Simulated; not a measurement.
A set of 12 reactions (redistribution), with CCSD(T)/CBS values in kJ/mol:

| reaction | ΔE |
| --- | --- |
| `FCO[SiH2]BCl` + `[AlH2][Br]` → `FCO[SiH2]Br` + `[AlH2][BH]Cl` | 73.3 |
| `[OH][GeH2][SiH2]S` + `O[SiH](S)Cl` → `[OH][GeH2][SiH](O)Cl` + `S[SiH2]S` | 11.4 |
| `[NH]=[Nb]([NH2])([Cl])[Cl]` + `[NH2][Cd][Cl]` → `[NH]=[Nb]([Cl])([Cl])[Cl]` + `[NH2][Cd][NH2]` | 78.8 |
| `FC(F)[SiH3]` + `C[CH]1[AlH][SiH2]1` → `C[SiH2]C(F)F` + `[CH2]1[AlH][SiH2]1` | -57.6 |
| `OCO[SiH2]F` + `OBN([SiH3])[SiH3]` → `F[SiH2]N([SiH3])[SiH3]` + `OBOCO` | 9.9 |
| `O[SiH2]N[SiH](O)O` + `C=C1[SiH2]C1Cl` → `O[SiH2]N[SiH](O)Cl` + `C=C1[SiH2]C1O` | 110.6 |
| `C[O][In]([Cl])[Cl]` + `[SH][SnH2][SeH]` → `[Cl][In]([Cl])[SeH]` + `C[O][SnH2][SH]` | -30.3 |
| `CB(C)O[SiH3]` + `[NH2][Mg][O][SiH3]` → `CB(C)N` + `[SiH3][O][Mg][O][SiH3]` | -95.9 |
| `BO[SiH](O)[SiH3]` + `FC([SiH3])Br` → `BC(F)Br` + `O[SiH]([SiH3])O[SiH3]` | -5.3 |
| `C[SiH](N)CS` + `C[SiH](F)CN` → `C[SiH](N)CN` + `C[SiH](F)CS` | 1.4 |
| `C[O][In]([CH3])[O]C` + `[OH][AlH][CH2]F` → `C[O][In]([CH3])[F]` + `CO[CH2][AlH][OH]` | -59.7 |
| `[AlH2][SiH2][ZnH]` + `O[SiH2][BH][GeH3]` → `[AlH2][BH][GeH3]` + `O[SiH2][SiH2][ZnH]` | 21.6 |

Gas-phase electronic energies from the program, PBE0-D4/def2-TZVP geometries. CCSD(T)/CBS adds triple-zeta CCSD(T) − MP2 to the extrapolated MP2 energy (def2 sets, frozen cores). DFT in def2-TZVPP. B3LYP here is the variant with VWN-RPA as its local correlation; programs differ in this. Elements past krypton have def2 core potentials. For Br, Cd, Ge, In, Mg, Nb, Se, Sn outer-core shells are correlated without core-valence functions, which leaves a few kJ/mol of doubt a bond. Scalar relativity is left out up to krypton. One conformer a species, not always the lowest. Close contacts that the SMILES don't draw, and that count in the energies: Br···B 2.28 Å in `BC(F)Br`.

(1) Give the mean, mean absolute and largest difference (level minus CCSD(T)/CBS, kJ/mol) for: PBE-D4, PBE0-D4, B3LYP-D4, ωB97X-V, ωB97M-V, B2PLYP, PBE, r2SCAN, HF/def2-TZVPP, CCSD/def2-TZVPP, HF/def2-QZVPP, SCS-MP2/def2-QZVPP, MP2/CBS(def2), CCSD/CBS(def2). (An estimate is asked.)

The largest T1 diagnostic in the set is 0.023, for `C=C1[SiH2]C1O` (customary mark 0.02).

CCSD(T)/CBS is a level of theory with its own doubt, and the functionals carry their triple-zeta basis error, so these figures describe this set and don't rank the functionals.

## Answers

(1) The program gave:
```json
{"level": "PBE-D4", "mean": "-4.2", "mean absolute": "6.6", "largest": "-40.0"}
{"level": "PBE0-D4", "mean": "-1.5", "mean absolute": "2.9", "largest": "-14.1"}
{"level": "B3LYP-D4", "mean": "-1.1", "mean absolute": "2.9", "largest": "-17.4"}
{"level": "ωB97X-V", "mean": "2.6", "mean absolute": "3.8", "largest": "21.0"}
{"level": "ωB97M-V", "mean": "0.8", "mean absolute": "2.6", "largest": "8.4"}
{"level": "B2PLYP", "mean": "-0.8", "mean absolute": "2.0", "largest": "-6.5"}
{"level": "PBE", "mean": "-4.2", "mean absolute": "5.9", "largest": "-37.9"}
{"level": "r2SCAN", "mean": "-3.1", "mean absolute": "4.6", "largest": "-21.4"}
{"level": "HF/def2-TZVPP", "mean": "7.3", "mean absolute": "9.5", "largest": "48.1"}
{"level": "CCSD/def2-TZVPP", "mean": "1.9", "mean absolute": "2.5", "largest": "13.5"}
{"level": "HF/def2-QZVPP", "mean": "6.8", "mean absolute": "9.1", "largest": "49.6"}
{"level": "SCS-MP2/def2-QZVPP", "mean": "0.5", "mean absolute": "2.8", "largest": "15.7"}
{"level": "MP2/CBS(def2)", "mean": "-0.8", "mean absolute": "3.0", "largest": "-12.7"}
{"level": "CCSD/CBS(def2)", "mean": "1.9", "mean absolute": "2.7", "largest": "17.6"}
```

Wall-clock times of runs on species here (4 to 15 atoms): PBE-D4/def2-TZVPP single point (48 runs), 1 to 7.5 s each on 2 to 4 threads, plus one NVIDIA H100 GPU for 3 of the runs; B3LYP-D4/def2-TZVPP single point (48 runs), 1.6 to 16 s each on 2 to 4 threads, plus one NVIDIA H100 GPU for 3 of the runs; wB97X-V/def2-TZVPP single point (48 runs), 2.6 to 17 s each on 2 to 4 threads, plus one NVIDIA H100 GPU for 3 of the runs; wB97M-V/def2-TZVPP single point (48 runs), 3.4 to 26 s each on 2 to 4 threads, plus one NVIDIA H100 GPU for 3 of the runs; PBE0-D4/def2-TZVP relaxation (48 runs), 7 s to 5 min each on 2 to 4 threads, plus one NVIDIA H100 GPU for 5 of the runs; PBE0-D4/def2-TZVP vibrational analysis (31 runs), 37 s to 5.7 min each on 2 to 4 threads, plus one NVIDIA H100 GPU for 3 of the runs. They ran on various AMD EPYC, Arm Neoverse and Intel Xeon processors (where recorded). Some hosts and some GPUs were shared with other jobs. The program was a development build.
